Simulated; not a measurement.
Values are calculated unless marked as measured or tabulated.
All-electron atom: Cf3+ in [Rn] 5f9.

Level of theory: scalar-relativistic Kohn-Sham, PBE, spin-unpolarised, spherical densities, finite nucleus; Fermi nuclear charge, rms radius 5.84 fm (estimated from 0.836 A^(1/3) + 0.57 fm) (a radial shooting solver on a logarithmic mesh with Libxc functionals).

Energy parts (eV):
part                       energy
total                  -895562.66
kinetic                1082542.57
electron-nucleus      -2291303.72
Hartree                 327591.17
exchange-correlation    -14392.67

Orbitals (lengths in bohr, moments of r in powers of bohr; <r^-3> diverges for s and p1/2; r(max) is where P^2 peaks):
orbital  occ.  eigenvalue (eV)    r(max)  <r^-3>   <1/r>
1s          2        -135516.0  0.007212       -   138.0
2s          2        -25997.58   0.04370       -   32.58
2p          6        -21097.86   0.03806   62450   26.21
3s          2        -6717.281    0.1242       -   11.94
3p          6        -5376.647    0.1286   15530   10.17
3d         10        -4322.678    0.1055    1623   9.355
4s          2        -1794.618    0.2757       -   5.229
4p          6        -1357.697    0.2978    4223   4.520
4d         10        -956.3937    0.3003   407.2   4.080
4f         14        -545.4237    0.2577   93.38   3.742
5s          2        -431.4553    0.5636       -   2.408
5p          6        -292.2751    0.6295    1071   2.055
5d         10        -156.3197    0.7032   86.44   1.725
6s          2         -84.5636     1.182       -   1.030
6p          6         -51.4284     1.425   171.3  0.8079
5f          9         -32.8714    0.8640   10.32   1.180

The highest occupied level is 5f at -32.871 eV. Summed over all electrons, <r^2> = 49.21 bohr^2, which gives a Langevin (diamagnetic) susceptibility term of -39 x 10^-6 cm^3/mol. The electron density at the nucleus is 1.149e+07 e/bohr^3 (large components only). The density falls to 0.001 e/bohr^3 at r = 3.37 bohr.

Run time: the calculation behind this took 0.19 s of wall time on one thread (processor not recorded).
